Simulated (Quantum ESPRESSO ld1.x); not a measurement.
Values are calculated unless marked as measured or tabulated.
Am LXXIX, 17 electrons, occupied as [Ne] 3s2 3p5. Code: ld1.x of Quantum ESPRESSO 7.5. Model: scalar-relativistic Kohn-Sham, LDA (Slater exchange, VWN5 correlation), spin-polarised, spherical densities, point nucleus; open shells are filled with parallel spins first.

Normalised radial functions P(r) = r R(r), r in bohr:

```
   r/bohr * 3s up, o 3p up (the largest magnitude, 2.98, reaches the edge; | marks zero, & curves that meet)
0.0006557                             o    *
0.0009029                             o     *
 0.001243                             o      *
 0.001712                             |o      *
 0.002358                             |o       *
 0.003247                             |o         *
 0.004472                             | o        *
 0.006159                             |   o      *
 0.008481                             |     o  *
  0.01177                             |   *    o
  0.01621                           * |            o
  0.02233                   *         |               o
  0.03075             *               |                o
  0.04235             *               |            o
  0.05832                        *    | o
  0.08031               o             |            *
   0.1106   o                         |                          *
   0.1523    o                        |                        *
   0.2097               o             |            *
   0.2912                         o   |  *
    0.401                             &
```

3s up: eigenvalue -12124.0 eV, 2 radial nodes at r = 0.0147, 0.0640 bohr, <r> = 0.133 bohr, 90 % of the charge inside 0.194 bohr. 3p up: eigenvalue -10909.7 eV, 1 radial node at r = 0.0608 bohr, <r> = 0.135 bohr, 90 % of the charge inside 0.201 bohr.

The calculation behind this needed 0.72 s of wall time on one thread (processor not recorded).
